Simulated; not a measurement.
The numbers below are computed, except where a source is named.
All-electron atom: Fl I in [Rn] 5f14 6d10 7s2 7p1.5 6f0.5 (fractional occupations, a model configuration).

Level of theory: Dirac Kohn-Sham, LDA (Slater exchange, VWN5 correlation), spin-unpolarised, spherical densities, finite nucleus; open shells fill j = l - 1/2 first; Fermi nuclear charge, rms radius 6.1 fm (estimated from 0.836 A^(1/3) + 0.57 fm) (a radial shooting solver on a logarithmic mesh with Libxc functionals).

Energy parts (Ry):
| part | energy |
|---|---|
| total | -99444.1283 |
| kinetic | 144883.6805 |
| electron-nucleus | -278132.6800 |
| Hartree | 35215.4630 |
| exchange-correlation | -1410.5919 |

Orbitals (lengths in bohr, moments of r in powers of bohr; <r^-3> diverges for s and p1/2):
| orbital | occ. | eigenvalue (Ry) | <r^-3> | small-component weight |
|---|---|---|---|---|
| 1s1/2 | 2 | -14756.91 | - | 2.15e-01 |
| 2s1/2 | 2 | -3025.000 | - | 5.34e-02 |
| 2p1/2 | 2 | -2955.914 | - | 5.43e-02 |
| 2p3/2 | 4 | -2073.954 | 79410 | 4.03e-02 |
| 3s1/2 | 2 | -813.9229 | - | 1.88e-02 |
| 3p1/2 | 2 | -778.2963 | - | 1.90e-02 |
| 3p3/2 | 4 | -564.4394 | 21770 | 1.48e-02 |
| 3d3/2 | 4 | -506.6881 | 3953 | 1.47e-02 |
| 3d5/2 | 6 | -470.9877 | 2585 | 1.38e-02 |
| 4s1/2 | 2 | -234.5549 | - | 7.37e-03 |
| 4p1/2 | 2 | -216.7189 | - | 7.32e-03 |
| 4p3/2 | 4 | -155.4252 | 6433 | 5.70e-03 |
| 4d3/2 | 4 | -127.2449 | 1148 | 5.47e-03 |
| 4d5/2 | 6 | -117.5455 | 722.0 | 5.15e-03 |
| 4f5/2 | 6 | -80.58423 | 197.7 | 4.79e-03 |
| 4f7/2 | 8 | -77.71287 | 178.3 | 4.66e-03 |
| 5s1/2 | 2 | -62.06543 | - | 2.83e-03 |
| 5p1/2 | 2 | -53.94373 | - | 2.73e-03 |
| 5p3/2 | 4 | -36.09081 | 1866 | 2.07e-03 |
| 5d3/2 | 4 | -24.16026 | 302.6 | 1.82e-03 |
| 5d5/2 | 6 | -21.66728 | 186.1 | 1.69e-03 |
| 5f5/2 | 6 | -7.51261 | 38.65 | 1.26e-03 |
| 5f7/2 | 8 | -6.96969 | 34.24 | 1.21e-03 |
| 6s1/2 | 2 | -11.91605 | - | 8.65e-04 |
| 6p1/2 | 2 | -8.89951 | - | 7.70e-04 |
| 6p3/2 | 4 | -5.01762 | 379.5 | 5.11e-04 |
| 6d3/2 | 4 | -1.54116 | 40.44 | 3.11e-04 |
| 6d5/2 | 6 | -1.22320 | 22.92 | 2.67e-04 |
| 6f5/2 | 0.5 | -0.02113 | 0.00008113 | 3.47e-07 |
| 6f7/2 | 0 | -0.02113 | 0.00008107 | 3.47e-07 |
| 7s1/2 | 2 | -1.24145 | - | 1.41e-04 |
| 7p1/2 | 1.5 | -0.61391 | - | 8.93e-05 |
| 7p3/2 | 0 | -0.29967 | 25.57 | 4.23e-05 |

The highest occupied level is 6f5/2 at -0.287 eV. The configuration is held as typed, so some empty levels lie below it. Summed over all electrons, <r^2> = 467.5 bohr^2, which gives a Langevin (diamagnetic) susceptibility term of -370 x 10^-6 cm^3/mol. The electron density at the nucleus is 4.175e+07 e/bohr^3. The density falls to 0.001 e/bohr^3 at r = 4.25 bohr.

Timing: the run behind this took 0.29 s on one thread (processor not recorded).
